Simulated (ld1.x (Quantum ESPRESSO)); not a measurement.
# Configuration tests for silver (ultrasoft)

ld1.x (Quantum ESPRESSO) 7.5 input, shortened:

```
&input
   title='Ag', zed=47., rel=1, dft='PZ', iswitch=3,
   config='[Kr] 4d9 5s0 5p0'
 /
 &inputp
   pseudotype=3, tm=.true., lloc=-1, rcloc=1.95,
   nlcc=.true., new_core_ps=.true., rcore=0.80
 /
6
5S  1  0   0.00   0.00  1.50  1.90  0.0
5S  1  0   0.00  -0.45  1.50  1.90  0.0
5P  2  1   0.00   0.00  2.55  2.85  0.0
5P  2  1   0.00  -0.25  2.55  2.85  0.0
4D  3  2   9.00   0.00  1.00  1.20  0.0
4D  3  2   0.00  -0.45  1.00  1.20  0.0
 &test
   configts(1)='4d9 5s0 5p0'
 /
```

Energies are relative to the spin-unpolarised reference configuration 4d9 5s0 5p0; without spin polarisation the order of configurations can differ from experiment. Spin-polarised rows fill each open shell by Hund’s rule, majority spin first. Not all tests gave a result: 5 of 9 tests not solved or not reliable. Left out of the table: 4d10 5s1 5p0 (solver errors, printed error -3.4 eV); 4d9 5s1 5p0 (solver errors, printed error -4.0 eV); 4d10 5s0.5 5p0 (solver errors, printed error -934 meV); 4d9 5s1 5p1 (solver errors, printed error -3.4 eV); 4d10 5s1 5p0 (spin-polarised) (solver errors, printed error -3.3 eV).

Its overlap operator is not positive definite in a basis up to 400 Ry (lowest eigenvalue s -3.59), so the file is unfit for use: the generalised eigenproblem breaks down once the basis is large enough, and its test numbers describe a broken file.

```csv
valence configuration,charge,ΔE all-electron (eV),error AE − PS (meV)
4d10 5s0 5p0,+1,-22.383,-52
4d8 5s0 5p0,+3,36.434,-111
4d7 5s0 5p0,+4,88.361,-555
4d9 5s0 5p0 (spin-polarised),+2,-0.161,+4.6
```

The ghost test of this file was not conclusive.

Run time: the calculation behind this needed 2.7 s (wall time) on one thread (processor not recorded).
